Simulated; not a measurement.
Reactions of C4H9B (`CCB1CC1`).

Isolated molecules relaxed with PBE0-D4/def2-TZVP; ΔE leaves out vibrations. CBS: MP2 limit from def2 TZ/QZ plus the TZ coupled-cluster correction, frozen cores. This one scheme is used for every species. DFT in def2-TZVPP. B3LYP here is the variant with VWN-RPA as its local correlation; programs differ in this. For As, Ga, Ge, V outer-core shells are correlated without core-valence functions, which leaves a few kJ/mol of doubt a bond. Scalar relativity is left out up to krypton. Each species was taken in one conformer, which may not be the lowest.

```csv
reaction,B3LYP-D4 (kJ/mol),r2SCAN-D4 (kJ/mol),HF/CBS(def2) (kJ/mol),MP2/CBS(def2) (kJ/mol)
`CCB1CC1` + `B[AsH]N` → `BB1CC1` + `CC[AsH]N`,6,6,16,14
`CCB1CC1` + `CC(C)C(C)O` → `OB1CC1` + `CCC(C)C(C)C`,-151,-148,-141,-159
`CCB1CC1` + `[CH3][GaH][CH2]O` → `[CH3][GaH][B]1CC1` + `CCCO`,-11,-16,-19,-12
`CCB1CC1` + `[AlH2][BH][GeH3]` → `[AlH2][B]1CC1` + `CC[BH][GeH3]`,-23,-26,-16,-25
`CCB1CC1` + `OC[AsH2]` → `[AsH2]CB1CC1` + ethanol,-49,-51,-43,-56
`CCB1CC1` + `FB(S)O[SiH3]` → `FB1CC1` + `CCB(S)O[SiH3]`,14,17,24,16
`CCB1CC1` + `[SiH3]BO[SiH3]` → `[SiH3]BB1CC1` + `CCO[SiH3]`,163,152,186,180
`CCB1CC1` + `C#CS` → `C#CSC` + `CB1CC1`,-18,-21,-14,-18
`CCB1CC1` + `BC(=C)Cl` → `ClB1CC1` + `BC(=C)CC`,-103,-104,-107,-110
`CCB1CC1` + `[O]=[V]([OH])([OH])[OH]` → `C[O][V](=[O])([OH])[OH]` + `CB1CC1`,29,30,30,36
```

Give the CCSD(T)/CBS values in the same order. (Best estimate.)

Computed: 13, -153, -16, -24, -52, 15, 171, -15, -107, 37 kJ/mol.

Largest T1 diagnostic: 0.032, for `[O]=[V]([OH])([OH])[OH]`, so its coupled-cluster energy is less sure.

Wall-clock times of runs on species here (5 to 23 atoms): PBE0-D4/def2-TZVPP single point (30 runs), 0.95 to 12 s each on 2 to 4 threads, plus one NVIDIA H100 GPU for 5 of the runs; PBE0-D4/def2-TZVP vibrational analysis (21 runs), 37 s to 4 min each on 2 to 4 threads, plus one NVIDIA H100 GPU for one of the runs. They ran on various AMD EPYC and Arm Neoverse processors (where recorded). Some hosts and some GPUs were shared, and the program was a development build.
